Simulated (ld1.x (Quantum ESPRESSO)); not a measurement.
# PBEsol PAW dataset for nobelium (No), scalar-relativistic all-electron reference.

nobelium (No), PAW, made with ld1.x (Quantum ESPRESSO) 7.5 (PBEsol, scalar-relativistic). Core [Xe] 4f14 5d10, reference 5f13 6s2 6p6 6d1 7s2 7p0. Waves: 6s (bound): rcut 2.00, rcutus 2.40 bohr; 7s (bound): rcut 2.00, rcutus 2.40 bohr; 6p (bound): rcut 2.10, rcutus 2.75 bohr; 7p (bound, empty): rcut 2.10, rcutus 2.75 bohr; 6d (bound): rcut 1.90, rcutus 2.40 bohr; 6d channel at 0.5 Ry: rcut 1.90, rcutus 2.40 bohr; 5f (bound): rcut 0.70, rcutus 0.85 bohr; 5f channel at 0.15 Ry: rcut 0.70, rcutus 0.85 bohr. Local part: all-electron potential smoothed inside 2.30 bohr (lloc = -1). Core correction: a·sin(br)/r model core, default radius (core density twice the valence density). Augmentation charge: PSQ, radius 0.70 bohr.

All-electron outer shells of the reference configuration (PBEsol, scalar-relativistic, ld1.x):

```csv
shell,level (eV),outermost node (bohr),outermost maximum (bohr)
5p,-308.63,0.35,0.59
5d,-152.62,0.36,0.65
6s,-68.77,0.64,1.09
6p,-29.29,0.73,1.33
5f,-11.04,0.36,0.78
7s,-5.10,1.43,2.93
6d,-1.41,0.87,2.12
7p,-1.07,1.89,4.54
```

Is the overlap operator S = 1 + Σ q|β⟩⟨β| positive definite (Bessel basis up to 400 Ry)?

No: its lowest eigenvalue is -0.627, in the p channel, so the generalised eigenproblem breaks down once the basis is large enough.

Test run stopped at test 1 of 7 (negative rho).

The ghost test of this file was not conclusive. Its overlap operator is not positive definite in a basis up to 400 Ry (lowest eigenvalue s -0.01, p -0.63), so the file is unfit for use: the generalised eigenproblem breaks down once the basis is large enough, and its test numbers describe a broken file.

The calculation behind this needed 2.4 s of wall time on one thread (processor not recorded).
